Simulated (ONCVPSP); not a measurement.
**Ra (Z = 88), ONCV: configuration errors across variants**

Ra (Z = 88), optimised norm-conserving Vanderbilt (ONCV), made with ONCVPSP 4.0.1 (PBE, scalar-relativistic). Core [Xe] 4f14 5d10, reference 6s2 6p6 7s1.75 7p0.25. Waves: 6s+7s: rc 2.90 bohr, ncon 4, nbas 8, qcut 3.3 1/bohr, 3 projectors, debl 0.5 Ha; 6p+7p: rc 3.50 bohr, ncon 3, nbas 7, qcut 5 1/bohr, 2 projectors; d scattering state at 0.46 Ha: rc 3.00 bohr, ncon 4, nbas 8, qcut 3.4 1/bohr, 2 projectors, debl 2.2 Ha. Local part: polynomial inside 1.95 bohr (lpopt 5, dvloc0 4 Ha). Core correction: Teter function, fcfact 3.75, rcfact 1.25.

In the d channel the program set the typed energies aside and used 0.050, 2.250 Ha.

All-electron excitation energies from the reference (eV): (1) 6s2 6p6 7s2 7p0 -0.572; (2) 6s2 6p6 7s1 7p0 4.874; (3) 6s2 6p6 7s0 7p0 15.021; (4) 6s2 6p6 7s0 7p1 7.933.

1 further variants failed, have other tests or too few solved ones, and are left out.

Errors AE − PS in meV (a dash: test not solved or not reliable):

```tsv
change	(1)	(2)	(3)	(4)	bound ghosts	GHOST(+) flags above zero
base	-0.1	-1.1	-3.8	-2.2	none	s
s: ncon 3, nbas 7	-0.1	-0.9	-3.8	-2.2	none	s
s: rc 3.42	-0.1	-1.1	-4.4	-2.8	none	none
core correction Teter function, fcfact 3.75, rcfact 1.66	-0.4	-4.6	-48	-30	none	s
core correction Teter function, fcfact 2.4, rcfact 1.25	0.0	-1.0	-3.3	-1.8	none	s
```

Q: Give the same row for: core correction polynomial model core, fcfact 0.45.

A: -0.1, -1.2, -6.4, -3.9; bound ghosts: none; GHOST(+) flags above zero: s.

Run times: 6 timed runs behind this needed 8.8 to 9 s of wall time each (median 8.8 s), on one thread (processor not recorded).
